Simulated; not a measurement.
Reactions of C4H6F2, SMILES `CC=C(F)CF`.

Computed with an electronic-structure code on PBE0-D4/def2-TZVP structures; ΔE is electronic, products minus reactants. CBS: MP2 limit from def2 TZ/QZ plus the TZ coupled-cluster correction, frozen cores. Double bonds are as drawn, so ΔE can hold a change between cis and trans. Functionals use def2-TZVPP. For Br, Ge outer-core shells are correlated without core-valence functions, which leaves a few kJ/mol of doubt a bond. Scalar relativity is left out up to krypton. Each species was taken in one conformer, which may not be the lowest.

```csv
reaction,PBE0-D4 (kJ/mol),MP2/CBS(def2) (kJ/mol),CCSD(T)/CBS(def2) (kJ/mol)
`C/C=C(\F)CF` + `C=C(C)F` → `C/C(F)=C/CF` + `C/C=C\F`,5,4,5
`C/C=C(\F)CF` + `CB[SiH2]O` → `CB[SiH2]OC` + `C=C(F)CF`,64,69,64
`C/C=C(\F)CF` → `C/C(=C/F)CF`,5,2,3
`C/C=C(\F)CF` + `[OH][GeH2][Br]` → `C[O][GeH2][Br]` + `C=C(F)CF`,75,78,73
`C/C=C(\F)CF` + `NC[SiH3]` → `FCNC[SiH3]` + `C/C=C\F`,-3,-3,-3
```

Largest T1 diagnostic: 0.012, for `C=C(F)CF`.

Wall-clock times of runs on species here: CCSD(T)/def2-TZVPP single point (12 runs), 25 s to 8.4 min each. They ran on 2 to 4 threads of various AMD EPYC and Arm Neoverse processors (where recorded). Some shared hosts; development build.
